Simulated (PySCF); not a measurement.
C3H10Ge.
Atom-mapped SMILES: `[CH3:1][GeH:2]([CH3:3])[CH3:4]` (hydrogens: H5, H6, H7 on C1; H8 on Ge2; H9, H10, H11 on C3; H12, H13, H14 on C4)

Level of theory: PBE0-D3(BJ)/def2-SVP geometry optimisation, gas phase (PySCF 2.14.0).

What internal coordinates does the optimisation give?

```json
{"bond": "C1–Ge2, Ge2–C3, Ge2–C4", "length (bohr)": "3.697", "order": "single"}
{"bond": "C1–H5 and 8 like bonds", "length (bohr)": "2.079", "order": "single"}
{"bond": "Ge2–H8", "length (bohr)": "2.927", "order": "single"}
```

Bonds in one row agree within 0.02 bohr and their mean is given. Orders are formal, as drawn. A selection of angles:
```json
{"angle": "Ge2–C1–H5", "degrees": "110.8"}
{"angle": "Ge2–C1–H6", "degrees": "110.3"}
{"angle": "H5–C1–H6", "degrees": "108.3"}
{"angle": "C1–Ge2–C3", "degrees": "109.8"}
{"angle": "C1–Ge2–H8", "degrees": "109.1"}
```

All 3 C–Ge bonds measure 1.956 Å. Ge2 (germanium bonded to 3 C and H) is tetrahedral (angles from 109.0° to 109.8°).

No PBE0-D3(BJ)/def2-SVP frequencies stand behind this structure, so it isn't proved a minimum.

The PBE0-D3(BJ)/def2-SVP geometry optimisation behind this (14 atoms in its input) took 41 s of wall time on one thread of Arm Neoverse V1, with a peak memory of 0.53 GiB. The host was shared with other jobs.
